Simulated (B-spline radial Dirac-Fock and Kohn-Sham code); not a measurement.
Conversion-electron coefficients: Bk, 1000 keV

Z = 97 (berkelium), transition energy 1000 keV. Calculated with a B-spline atomic structure program, using a Dirac-Hartree-Slater potential of the neutral atom with a Latter tail (no hole, which puts coefficients of high multipoles low close above an edge), finite nucleus with surface currents. Subshells that would emit electrons below 1 keV are left out.

```tsv
subshell	electron energy (keV)	E3	M1	M2	M4	M5
K	868.44	0.0236	0.0472	0.102	0.270	0.430
L1	974.74	0.00523	0.00839	0.0205	0.0742	0.139
L2	975.63	0.00479	0.00118	0.00355	0.0211	0.0479
L3	980.57	0.000446	3.15e-05	0.000275	0.00921	0.0329
M1	993.46	0.00132	0.00202	0.00506	0.0193	0.0371
M2	993.86	0.00133	0.000321	0.000981	0.00602	0.0138
M3	995.02	0.000131	8.98e-06	8.16e-05	0.00287	0.0105
M4	995.65	1.99e-06	1.06e-07	1.31e-06	6.38e-05	0.000277
M5	995.87	9.54e-07	1.16e-07	2.32e-07	1.09e-05	8.25e-05
N1	998.25	0.000373	0.000565	0.00142	0.00549	0.0106
N2	998.44	0.000376	9.00e-05	0.000276	0.00171	0.00394
N3	998.75	3.72e-05	2.52e-06	2.31e-05	0.000825	0.00302
N4	999.04	6.46e-07	3.43e-08	4.25e-07	2.10e-05	9.14e-05
N5	999.10	3.09e-07	3.72e-08	7.46e-08	3.59e-06	2.73e-05
N6	999.49	5.49e-10	4.42e-11	1.28e-10	9.69e-09	8.67e-08
N7	999.50	5.50e-10	1.14e-10	1.96e-10	1.08e-09	1.01e-08
total		0.0379	0.0601	0.134	0.414	0.735
```

Task: For a pure E3 transition, what fraction of decays emits a photon?

Result: 1/(1 + α) = 0.964 with the total α = 0.0379; the total includes the outer subshells that are not listed.
